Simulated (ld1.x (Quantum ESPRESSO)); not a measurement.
## LDA (PZ) PAW dataset for Er (Z = 68), scalar-relativistic all-electron reference.

* Element: erbium
* Generator: ld1.x (Quantum ESPRESSO) 7.5
* Type: PAW
* Functional: LDA (PZ)
* Relativity: scalar-relativistic
* Frozen core: [Kr] 4d10
* Valence charge: 22
* Reference configuration: 4f11 5s2 5p6 5d0 6s0 6p0 (charge +3)
* Partial waves: 5s (bound): rcut 1.90, rcutus 2.15 bohr; 6s (bound, empty): rcut 1.90, rcutus 2.15 bohr; 5p (bound): rcut 2.00, rcutus 2.20 bohr; 6p (bound, empty): rcut 2.00, rcutus 2.20 bohr; 5d (bound, empty): rcut 2.35, rcutus 2.70 bohr; 5d channel at -0.85 Ry: rcut 2.35, rcutus 2.70 bohr; 4f (bound): rcut 1.00, rcutus 1.20 bohr; 4f channel at 0.95 Ry: rcut 1.00, rcutus 1.20 bohr
* Local potential: all-electron potential smoothed inside 1.10 bohr (lloc = -1)
* Core correction: Bessel-smoothed model core inside 1.25 bohr
* Augmentation charge: BESSEL, radius 0.95 bohr

All-electron outer shells of the reference configuration (LDA (PZ), scalar-relativistic, ld1.x):

| shell | level (eV) | outermost node (bohr) | outermost maximum (bohr) |
| --- | --- | --- | --- |
| 4p | -347.52 | 0.27 | 0.49 |
| 4d | -198.60 | 0.25 | 0.51 |
| 5s | -82.27 | 0.60 | 1.10 |
| 5p | -55.64 | 0.65 | 1.26 |
| 4f | -35.79 | – | 0.51 |
| 5d | -25.20 | 0.72 | 1.72 |
| 6s | -23.66 | 1.45 | 2.70 |
| 6p | -17.56 | 1.70 | 3.22 |

What the tests gave:

```
Ghost test                                : ghost state, extra bound levels that the all-electron valence spectrum of the same l lacks: s at -168.5 eV (p, d not tested); a true bound ghost makes a file unfit for plane-wave use (spherical-Bessel basis up to 400 Ry, 20 bohr box)
Configuration tests                       : test run stopped at test 1 of 9 (negative rho)
Lowest eigenvalue of the overlap operator : -0.32 (d channel); it is negative, so in a basis up to 400 Ry S is not positive definite and the file is unfit for use
```

Note: ghost state, extra bound levels that the all-electron valence spectrum of the same l lacks: s at -168.5 eV (p, d not tested). A true bound ghost makes a file unfit for plane-wave use. Its overlap operator is not positive definite in a basis up to 400 Ry (lowest eigenvalue p -0.21, d -0.32), so the file is unfit for use: the generalised eigenproblem breaks down once the basis is large enough, and its test numbers describe a broken file.

Generation and tests took about 1.9 s on one core of a shared server CPU.
